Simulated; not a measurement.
Reaction (substitution at a C–O bond): `FCOC(F)(F)F` + `OBO` → `OBOCF` + `OC(F)(F)F`

Isolated molecules relaxed with PBE0-D4/def2-TZVP; ΔE leaves out vibrations. CBS: MP2 limit from def2 TZ/QZ plus the TZ coupled-cluster correction, frozen cores. This one scheme is used for every species. Functionals use def2-TZVPP. B3LYP here is the variant with VWN-RPA as its local correlation; programs differ in this. Each species was taken in one conformer, which may not be the lowest.

| level | ΔE (kJ/mol) | difference from CCSD(T)/CBS |
| --- | --- | --- |
| PBE-D4 | -3.4 | -1.0 |
| r2SCAN-D4 | -1.9 | 0.5 |
| PBE0-D4 | -4.2 | -1.8 |
| B3LYP-D4 | -3.9 | -1.5 |
| ωB97X-V | -2.4 | 0.0 |
| ωB97M-V | -2.4 | 0.0 |
| B2PLYP | -4.2 | -1.8 |
| PBE | -4.4 | -2.0 |
| r2SCAN | -2.2 | 0.2 |
| PBE0 | -5.0 | -2.6 |
| B3LYP | -5.4 | -3.0 |
| HF/def2-TZVPP | -6.7 | -4.3 |
| MP2/def2-TZVPP | -2.8 | -0.4 |
| SCS-MP2/def2-TZVPP | -3.4 | -1.0 |
| CCSD/def2-TZVPP | -3.3 | -0.9 |
| CCSD(T)/def2-TZVPP | -2.5 | -0.1 |
| HF/def2-QZVPP | -6.7 | -4.3 |
| MP2/def2-QZVPP | -2.8 | -0.4 |
| SCS-MP2/def2-QZVPP | -3.3 | -0.9 |
| HF/CBS(def2) | -6.7 | -4.3 |
| MP2/CBS(def2) | -2.7 | -0.3 |
| CCSD/CBS(def2) | -3.2 | -0.8 |
| CCSD(T)/CBS | -2.4 | 0 |

Largest T1 diagnostic among the species: 0.013.

In def2-TZVPP, CCSD(T) changes the Hartree–Fock value by +4.2 kJ/mol (the triples alone add +0.8 kJ/mol) and MP2 changes it by +3.9 kJ/mol.

CCSD(T)/CBS has its own doubt, a few kJ/mol and more with outer-core shells, so smaller differences from it don't rank the levels.

Wall times of runs on species here (6 to 9 atoms): PBE-D4/def2-TZVPP single point (4 runs), 1.4 to 3 s each; wB97X-V/def2-TZVPP single point (4 runs), 4.1 to 8.6 s each; MP2/def2-QZVPP single point (3 runs), 11 to 21 s each; PBE0-D4/def2-TZVP vibrational analysis (3 runs), 60 s to 2.3 min each. They ran on 2 to 4 threads of various AMD EPYC and Arm Neoverse processors (where recorded). Some hosts were shared, so the times are rough. The program was a development build.
